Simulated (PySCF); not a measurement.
The multiplicity was assumed; other spin states weren't computed.

Excitations are Tamm–Dancoff values on a coarser integration grid. The basis has no diffuse functions, so Rydberg states are missing or too high.

**Ga2N2 cluster started as a rhombus (charge 0, multiplicity 1)**

All values below come from PySCF 2.14.0 with PBE-D3(BJ)/def2-SVP // B3LYP-D3(BJ)/def2-SVP.

- HOMO = -4.33 eV
- dipole moment = 0.000 e·Å
- LUMO = -2.55 eV
- HOMO–LUMO gap = 1.78 eV
- S1 excitation (TDA) = 2.04 eV
- S1 oscillator strength = 0.000
- T1 excitation (TDA) = 1.37 eV
- S1–T1 gap (TDA) = 0.67 eV
- vertical ionisation energy (Delta-SCF) = 7.19 eV
- total energy = -3957.9264 Ha
- cost = roughly 100 core-seconds

Bonded distances (Å): Ga1–N2 2.167, Ga1–N4 2.167, N2–Ga3 2.167, N2–N4 1.241, Ga3–N4 2.167. Angles (°): N2–Ga1–N4 33.3, Ga1–N2–Ga3 146.7, Ga1–N2–N4 73.4, Ga3–N2–N4 73.4, N2–Ga3–N4 33.3, Ga1–N4–N2 73.4, Ga1–N4–Ga3 146.7, N2–N4–Ga3 73.4.
Charge 0, spin multiplicity 1.
